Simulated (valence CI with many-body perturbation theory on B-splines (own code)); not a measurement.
Which ion has this spectrum?

A relativistic CI+MBPT calculation for an atom or ion with 51 electrons gives these levels (eV):

| J | Parity | E | g |
| --- | --- | --- | --- |
| 5/2 | odd | 0.000 | 0.79 |
| 7/2 | odd | 42.167 | 0.99 |
| 5/2 | odd | 43.962 | 0.91 |
| 3/2 | odd | 45.085 | 0.83 |
| 1/2 | odd | 47.893 | 0.04 |
| 15/2 | odd | 48.124 | 0.98 |
| 9/2 | odd | 50.131 | 1.00 |
| 11/2 | odd | 51.743 | 0.99 |
| 13/2 | odd | 52.604 | 0.98 |
| 7/2 | odd | 55.721 | 1.03 |
| 9/2 | odd | 59.057 | 1.03 |
| 5/2 | odd | 61.261 | 1.18 |
| 11/2 | odd | 63.273 | 1.05 |
| 3/2 | odd | 64.093 | 1.42 |

The energies are calculated, and their last digits are not significant.

Problem. Which is it?
A. Mc64+
B. Nh62+
C. Fl63+
D. Cn61+

Solution. C. Fl63+, ground level (4f5/2^5) J=5/2.

Timing: the calculation behind this needed 7.3 min on one thread of Intel Xeon at 2.3 GHz. The host was shared with other jobs, which can slow a run.
